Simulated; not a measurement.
Results of a calculation; reference values are marked as such.
Question: All-electron atom: Rf+ in [Rn] 5f14 6d1 7s1 6f1 (not the ground configuration). Level of theory: Dirac Kohn-Sham, XLYP, spin-unpolarised, spherical densities, finite nucleus; open shells fill j = l - 1/2 first; Fermi nuclear charge, rms radius 5.95 fm (estimated from 0.836 A^(1/3) + 0.57 fm) (a radial shooting solver on a logarithmic mesh with Libxc functionals). Some entries of the table are withheld. Estimate them.

orbital  occ.  eigenvalue (eV)  <r^2> (bohr^2)  r(max) (bohr)
1s1/2       2        -157153.7       0.0001814       0.006356
2s1/2       2        -30841.94        0.002612        0.03977
2p1/2       2        -29933.42        0.001735        0.02712
2p3/2       4        -22739.58        0.002887        0.03776
3s1/2       2        -8087.576         0.01705         0.1133
3p1/2       2        -7656.254         0.01506         0.1038
3p3/2       4        -5946.701         0.02105         0.1247
3d3/2       4        -5269.673         0.01554        0.09486
3d5/2       6        -4952.109         0.01710         0.1001
4s1/2       2        -2212.102         0.07726         0.2510
4p1/2       2        -2007.369             (1)         0.2457
4p3/2       4        -1535.218             (2)         0.2845
4d3/2       4        -1213.677         0.09711         0.2708
4d5/2       6        -1131.990          0.1045         0.2813
4f5/2       6        -708.3727         0.09258         0.2329
4f7/2       8        -685.1624         0.09594         0.2373
5s1/2       2        -533.0665          0.3096         0.5065
5p1/2       2        -445.9907          0.3266         0.5145
5p3/2       4        -319.3605          0.4349         0.5905
5d3/2       4              (3)          0.5145         0.6196
5d5/2       6              (4)          0.5576         0.6427
6s1/2       2         -89.2615           1.462          1.049
6p1/2       2              (5)           1.780          1.125
6p3/2       4              (6)           2.625          1.342
5f5/2       6         -31.4435           1.033         0.7352
5f7/2       8         -28.4533           1.105         0.7510
7s1/2       1         -15.7517           9.491            (7)
6d3/2       1         -13.9280           5.845          1.792
6d5/2       0         -12.7017           6.614          1.905
6f5/2       1              (8)           74.13          7.094
6f7/2       0              (9)           74.82          7.129

Answer: 
(1) 4p1/2 <r^2> (bohr^2): 0.07571
(2) 4p3/2 <r^2> (bohr^2): 0.1007
(3) 5d3/2 eigenvalue (eV): -192.2032
(4) 5d5/2 eigenvalue (eV): -173.7134
(5) 6p1/2 eigenvalue (eV): -62.1184
(6) 6p3/2 eigenvalue (eV): -41.5501
(7) 7s1/2 r(max) (bohr): 2.586
(8) 6f5/2 eigenvalue (eV): -2.3501
(9) 6f7/2 eigenvalue (eV): -2.3428

Timing: the calculation behind this needed 0.33 s of wall time on one thread (processor not recorded).
